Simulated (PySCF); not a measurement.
# A series of related compounds

GIAO PBE0/pcSseg-1 with x2c-TZVPall-2c (s decontracted) on the heavy atoms, X2C, PBE0-D3(BJ)/def2-SVP geometries, gas phase, PySCF. M is the heaviest atom of each compound, L the lightest kind of atom bonded to it; the spin change is spin–orbit less spin-free X2C; one conformer each, equivalent atoms averaged; a dash stands where the basis or a missing run makes a value unusable.

Known, with spin–orbit coupling:
```json
{"compound": "Te(vinyl)2", "M": "Te", "σ(M), ppm": "3325", "L": "C", "σ(L), ppm": "60.2", "spin change at L, ppm": "+24.0", "size of Vzz(M), au": "8.94", "ρ(M) less the first compound's, bohr⁻³": "–"}
```

Task: Fill in the table for: TeEt2; Te(OMe)2.

Result: 
```csv
compound,M,"σ(M), ppm",L,"σ(L), ppm","spin change at L, ppm","size of Vzz(M), au","ρ(M) less the first compound's, bohr⁻³"
TeEt2,Te,3639,C,187.0,+23.1,10.12,+0.1
Te(OMe)2,Te,-543,O,276.0,+25.0,15.72,+4.7
```

Run times: 6 timed runs behind this (inputs of 11 to 15 atoms) needed 20 s to 3.6 min of wall time each (median 64 s), on one thread of AMD EPYC 9B45 or Arm Neoverse V1. The hosts were shared with other jobs.
